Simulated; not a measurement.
A set of 12 reactions (isomerisation), with CCSD(T)/CBS values in kJ/mol:

```
                              reaction      ΔE
                    `C1COC1` → `CCC=O`   -98.7
    `N=C(N)O[SiH3]` → `NC1(O)N[SiH2]1`   180.5
    `N=[CH][AlH][OH]` → `N=C[O][AlH2]`    17.3
        `CS[SiH]1CC1` → `CC1C[SiH2]S1`   -76.1
 `N=[CH][AlH][OH]` → `C1[NH][AlH][O]1`   -32.6
       `C1=CC2(C=C1)CC2` → `Cc1ccccc1`  -180.0
            `c1c[nH]cn1` → `NC1=C=CN1`   414.8
         `NCC[SiH2]N` → `C[Si](C)(N)N`  -198.1
                `SC1NCO1` → `N=C(O)CS`  -147.1
`N=[CH][AlH][OH]` → `[NH2][AlH][CH]=O`    49.9
`C[SiH](Cl)[SnH3]` → `ClC[SiH2][SnH3]`   172.3
                 `CC(C)(F)S` → `FCCCS`    18.0
```

Isolated molecules relaxed with PBE0-D4/def2-TZVP; ΔE leaves out vibrations. CCSD(T)/CBS adds triple-zeta CCSD(T) − MP2 to the extrapolated MP2 energy (def2 sets, frozen cores). This one scheme is used for every species. Functionals use def2-TZVPP. def2 core potentials past Kr. For Sn outer-core shells are correlated without core-valence functions, which leaves a few kJ/mol of doubt a bond. One conformer a species, not always the lowest.

**Question.** Give the mean, mean absolute and largest difference (level minus CCSD(T)/CBS, kJ/mol) for: PBE-D4, r2SCAN-D4, ωB97M-V, B2PLYP, r2SCAN, PBE0, HF/def2-TZVPP, MP2/def2-TZVPP, CCSD/def2-TZVPP, CCSD(T)/def2-TZVPP, MP2/def2-QZVPP, HF/CBS(def2), MP2/CBS(def2), CCSD/CBS(def2). (Best estimate.)

**Answer.** Computed: 
```tsv
level	mean	mean absolute	largest
PBE-D4	-1.6	6.9	13.1
r2SCAN-D4	-1.5	6.2	-13.0
ωB97M-V	-0.8	3.2	-6.9
B2PLYP	-0.7	6.4	14.7
r2SCAN	-1.4	6.1	13.5
PBE0	-0.5	7.0	-14.6
HF/def2-TZVPP	-0.6	13.8	56.4
MP2/def2-TZVPP	0.2	4.1	19.5
CCSD/def2-TZVPP	1.0	2.9	9.4
CCSD(T)/def2-TZVPP	0.6	2.0	5.2
MP2/def2-QZVPP	-0.1	4.4	18.5
HF/CBS(def2)	-0.6	13.7	57.1
MP2/CBS(def2)	-0.3	5.0	18.0
CCSD/CBS(def2)	0.4	1.3	4.2
```

The largest T1 diagnostic in the set is 0.015, for `[NH2][AlH][CH]=O` (customary mark 0.02).

CCSD(T)/CBS is a level of theory with its own doubt, and the functionals carry their triple-zeta basis error, so these figures describe this set and don't rank the functionals.

Wall times of runs on species here (8 to 15 atoms): PBE-D4/def2-TZVPP single point (22 runs), 1.1 to 12 s each on 2 to 4 threads, plus one NVIDIA H100 GPU for 2 of the runs; B97M-V/def2-TZVPP single point (17 runs), 3.7 to 18 s each on 2 to 4 threads, plus one NVIDIA H100 GPU for 2 of the runs; CCSD(T)/def2-QZVPP single point, 19 s on one NVIDIA H100 GPU, with 2 threads; PBE0-D4/def2-TZVP vibrational analysis (17 runs), 49 s to 4.3 min each on 2 to 4 threads, plus one NVIDIA H100 GPU for 2 of the runs. They ran on various AMD EPYC, Arm Neoverse and Intel Xeon processors (where recorded). Some hosts and some GPUs were shared with other jobs. The program was a development build.
